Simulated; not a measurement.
C4H11O2Si (SMILES [CH2]O[Si](C)(C)OC), doublet, at a GFN2-xTB geometry. Base run: MP2/6-31G.

Input for the program:
Input:
```yaml
crystal:
  periodic: [false, false, false]
  atoms:
    - {symbol: C, position_ang: [2.50956801, -0.33715163, -0.50159280]}
    - {symbol: O, position_ang: [1.18589813, -0.54426342, -0.49242899]}
    - {symbol: Si, position_ang: [-0.09634703, 0.32736023, 0.06431798]}
    - {symbol: C, position_ang: [0.08491397, 0.56869646, 1.94980227]}
    - {symbol: C, position_ang: [-0.29953025, 1.97595272, -0.84901090]}
    - {symbol: O, position_ang: [-1.40716230, -0.52405946, -0.36963077]}
    - {symbol: C, position_ang: [-1.74604251, -1.84561263, -0.05309563]}
    - {symbol: H, position_ang: [3.09287207, -1.05822443, -1.03995583]}
    - {symbol: H, position_ang: [2.90557224, 0.62238376, -0.22879432]}
    - {symbol: H, position_ang: [-0.79770730, 1.03382863, 2.37813934]}
    - {symbol: H, position_ang: [0.23386391, -0.38211570, 2.45666585]}
    - {symbol: H, position_ang: [0.93529574, 1.19896111, 2.19324396]}
    - {symbol: H, position_ang: [0.58934802, 2.58832915, -0.73430592]}
    - {symbol: H, position_ang: [-1.14129601, 2.54332284, -0.46896003]}
    - {symbol: H, position_ang: [-0.45952338, 1.82002152, -1.91108109]}
    - {symbol: H, position_ang: [-0.92748070, -2.52521655, -0.29582714]}
    - {symbol: H, position_ang: [-2.62572280, -2.11177404, -0.63985926]}
    - {symbol: H, position_ang: [-1.97970534, -1.93728600, 1.01014335]}
basis:
  gaussian:
    orbitals: 6-31G
magnetization: {spin_polarized: true, initial_magnetization: 1}
correlation: {method: mp2}
```

Each row names what was changed in the base input (with any setting that the change needs).

```tsv
change	basis functions	E (Eh)	MP2 correlation (Eh)	core-seconds (rough)
base	89	-597.00926	-0.62880	4
basis = STO-3G	…	…	…	1
basis = 3-21G	89	-593.99680	-0.61935	2
basis = pcseg-0	89	-595.95005	-0.62951	3
basis = cc-pVDZ	157	…	…	8
basis = pc-1	157	-597.50225	-1.00620	9
basis = cc-pV(D+d)Z	…	…	…	9
basis = 6-31G**	164	-597.58530	-1.00151	9
basis = def2-SVPD	238	-597.33890	-1.05663	30
basis = 6-311++G**	240	-597.75363	-1.07558	20
basis = 6-311+G(2d,p)	263	-597.83523	-1.14105	30
basis = aug-cc-pVDZ	264	-597.67987	-1.06462	40
basis = def2-TZVP	…	…	…	30
```

Task: Some entries are withheld; supply them.

Result: 
- basis = STO-3G, basis functions: 50
- basis = STO-3G, E (Eh): -589.64305
- basis = STO-3G, MP2 correlation (Eh): -0.29446
- basis = cc-pVDZ, E (Eh): -597.59649
- basis = cc-pVDZ, MP2 correlation (Eh): -1.00751
- basis = cc-pV(D+d)Z, basis functions: 162
- basis = cc-pV(D+d)Z, E (Eh): -597.61379
- basis = cc-pV(D+d)Z, MP2 correlation (Eh): -1.00801
- basis = def2-TZVP, basis functions: 289
- basis = def2-TZVP, E (Eh): -597.96156
- basis = def2-TZVP, MP2 correlation (Eh): -1.22779

Totals compare only among sets that treat the same electrons; sets with core potentials leave the core out.
